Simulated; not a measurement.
Sr+, 37 electrons, occupied as [Kr] 5s1.

Method: non-relativistic Kohn-Sham, LDA (Slater exchange, Perdew-Wang correlation), spin-polarised, spherical densities, point nucleus; open shells are filled with parallel spins first (spin-orbit coupling, left out, can overturn this in heavy ions); relativity is left out, which matters for an element this heavy; computed with a radial shooting solver on a logarithmic mesh with Libxc functionals.

Energy parts (Ry):
total: -6258.45088
kinetic: 6253.58692
electron-nucleus: -14913.35102
Hartree: 2600.50839
exchange-correlation: -199.19517

Orbitals (lengths in bohr, moments of r in powers of bohr; r(max) is where P^2 peaks):
\begin{tabular}{lrrrr}
orbital & occ. & eigenvalue (Ry) & <1/r> & r(max) \\ \hline
1s up & 1 & -1146.210 & 37.45 & 0.02659 \\
1s down & 1 & -1146.208 & 37.45 & 0.02659 \\
2s up & 1 & -153.4516 & 8.364 & 0.1495 \\
2s down & 1 & -153.4508 & 8.364 & 0.1495 \\
2p up & 3 & -139.9599 & 8.357 & 0.1178 \\
2p down & 3 & -139.9591 & 8.357 & 0.1178 \\
3s up & 1 & -24.01049 & 2.823 & 0.4467 \\
3s down & 1 & -24.00898 & 2.824 & 0.4467 \\
3p up & 3 & -19.07105 & 2.724 & 0.4354 \\
3p down & 3 & -19.06948 & 2.724 & 0.4354 \\
3d up & 5 & -10.09432 & 2.511 & 0.3753 \\
3d down & 5 & -10.09266 & 2.511 & 0.3753 \\
4s up & 1 & -3.37455 & 0.9716 & 1.212 \\
4s down & 1 & -3.36881 & 0.9725 & 1.212 \\
4p up & 3 & -2.15121 & 0.8463 & 1.331 \\
4p down & 3 & -2.14250 & 0.8491 & 1.330 \\
5s up & 1 & -0.64190 & 0.3284 & 3.449 \\
5s down & 0 & -0.58481 & 0.3266 & 3.431 \\
\end{tabular}

The highest occupied level is 5s up at -8.733 eV. Spin moment in Bohr magnetons: 1.

The calculation behind this took 0.18 s on one thread (processor not recorded).
